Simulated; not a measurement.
The iodine ion I2+, configuration [Kr] 4d10 5s2 5p3. Calculated with a radial shooting solver on a logarithmic mesh with Libxc functionals: non-relativistic Kohn-Sham, exchange-only PBE, spin-polarised, spherical densities, point nucleus; open shells are filled with parallel spins first (spin-orbit coupling, left out, can overturn this in heavy ions); relativity is left out, which matters for an element this heavy.

Normalised radial functions P(r) = r R(r), r in bohr:

```
   r/bohr * 5s down (the largest magnitude, 0.838, reaches the edge; | marks zero)
 0.001267                             |*
 0.001937                             |*
  0.00296                             | *
 0.004559                             | *
 0.006966                             |  *
  0.01064                             |   *
   0.0164                             |   *
  0.02505                             |  *
  0.03828                             *
  0.05897                        *    |
  0.09011                       *     |
   0.1377                            *|
   0.2121                             |       *
   0.3241                             |    *
   0.4952                  *          |
   0.7628                    *        |
    1.166                             |              *
    1.781                             |                          *
    2.744                             |              *
    4.192                             |  *
    6.406                             *
```

5s down: eigenvalue -31.383 eV, 4 radial nodes at r = 0.0368, 0.142, 0.374, 0.915 bohr, <r> = 1.95 bohr, 90 % of the charge inside 2.83 bohr.

Time and hardware: the run behind this took 0.22 s of wall time on one thread (processor not recorded).
